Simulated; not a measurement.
Question: U2+, 90 electrons, occupied as [Rn] 5f3 7d1 (not the ground configuration). Method: scalar-relativistic Kohn-Sham, PBE, spin-polarised, spherical densities, finite nucleus; open shells are filled with parallel spins first (spin-orbit coupling, left out, can overturn this in heavy ions); Fermi nuclear charge, rms radius 5.8571 fm; computed with a radial shooting solver on a logarithmic mesh with Libxc functionals. Some entries of the table are withheld. Estimate them.

orbital,occ.,eigenvalue (eV),<r^2> (bohr^2)
1s down,1,-115937.2,0.0002620
1s up,1,-115937.2,0.0002620
2s up,1,-21694.68,0.003913
2s down,1,-21694.67,0.003913
2p up,3,-18041.13,0.003496
2p down,3,-18041.13,0.003496
3s up,1,-5491.194,0.02506
3s down,1,-5490.929,0.02506
3p up,3,-4476.242,0.02685
3p down,3,-4475.966,0.02685
3d up,5,-3592.147,0.02236
3d down,5,-3591.933,0.02236
4s up,1,-1412.339,0.1157
4s down,1,-1412.162,0.1157
4p up,3,-1080.544,0.1350
4p down,3,-1080.398,0.1350
4d up,5,-745.4950,0.1474
4d down,5,-745.3365,0.1474
4f up,7,-390.4010,0.1473
4f down,7,-390.1454,0.1472
5s up,1,-327.6337,0.4983
5s down,1,-326.7364,0.4969
5p up,3,-225.2698,0.6344
5p down,3,-224.0516,0.6320
5d up,5,-117.2136,0.8880
5d down,5,-115.6368,0.8840
6s up,1,-66.1134,2.392
6s down,1,-64.3270,2.413
6p up,3,(1),3.543
6p down,3,(2),3.612
5f up,3,-21.4420,2.404
5f down,0,-19.7296,2.513
7d up,1,-7.7312,41.29

Answer: 
(1) 6p up eigenvalue (eV): -41.1634
(2) 6p down eigenvalue (eV): -39.7155

Run time: the calculation behind this took 0.41 s on one thread (processor not recorded).
